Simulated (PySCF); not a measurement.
ClGe, SMILES [Ge][Cl] (connectivity only; charge and spin as stated), charge +1, multiplicity 1. Heavy atoms are numbered as in [Cl:1][Ge:2].

Geometry optimised at r2SCAN-D4/def2-TZVP. The spin state was assumed, not searched.

Calculation: PySCF with HF/def2-TZVPD.

Mulliken values depend strongly on the basis, most of all with diffuse functions as here. ESP charges are fitted to the potential on shells at 1.4 to 2.0 van der Waals radii. Atomic charges (e), one atom of each kind:

```json
[
 {"atom": "Cl1", "ESP fit": "[?]", "Mulliken": "-0.16", "meta-Löwdin": "-0.10", "IAO": "-0.13"},
 {"atom": "Ge2", "ESP fit": "[?]", "Mulliken": "1.16", "meta-Löwdin": "1.10", "IAO": "1.13"}
]
```

### Question
Fill in the missing entries. (An estimate is asked for; the answer gives what the named calculation found.)

### Answer

- Cl1, ESP fit: 0.07
- Ge2, ESP fit: 0.93
